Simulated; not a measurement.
Problem. The table gives one normalised radial function P(r) = r R(r) (large component) of Fr3+ in [Hg] 6p4 (r in bohr). Calculated with a radial shooting solver on a logarithmic mesh with Libxc functionals: Dirac Kohn-Sham, PBE, spin-unpolarised, spherical densities, finite nucleus; open shells are shared between the two j in proportion to 2j + 1; Fermi nuclear charge, rms radius 5.6951 fm.

r           P
0.001905   0.0075
0.002561   0.0128
0.003443   0.0215
0.004629   0.0358
0.006223   0.0583
0.008434   0.0939
0.01134    0.1438
0.01524    0.2096
0.0205     0.2843
0.02756    0.3460
0.03705    0.3522
0.05021    0.2419
0.06751   -0.0095
0.09076   -0.3306
0.122     -0.5006
0.1641    -0.2691
0.2206     0.3163
0.2989     0.7234
0.4019     0.3589
0.5404    -0.5724
0.7265    -1.2363
0.9768    -1.1326
1.324     -0.5853
1.78      -0.1804
2.393     -0.0303
3.217     -0.0024
4.325     -0.0001
5.815     0.0000

Which n and l does it have? It may be an empty orbital.

Solution. n = 5, l = 1: the number of nodes gives n - l - 1 = 3, the rise at small r points to l (this Dirac orbital starts outside the nucleus as r^gamma with gamma = sqrt((l + 1)^2 - (Z/c)^2) = 1.90; the j = 3/2 orbital of l + 1 starts with the same power, but with a smaller coefficient, and then steepens), and the extent must fit the shell. The curve is that of 5p3/2; the two j differ most near the nucleus, where j = l - 1/2 has the larger amplitude, and in heavy atoms j = l - 1/2 is also the more compact. 5p3/2: eigenvalue -161.80 eV, 3 radial nodes at r = 0.0669, 0.190, 0.454 bohr, <r> = 0.871 bohr, 90 % of the charge inside 1.25 bohr.

Time and hardware: the run behind this needed 0.24 s (wall time) on one thread (processor not recorded).
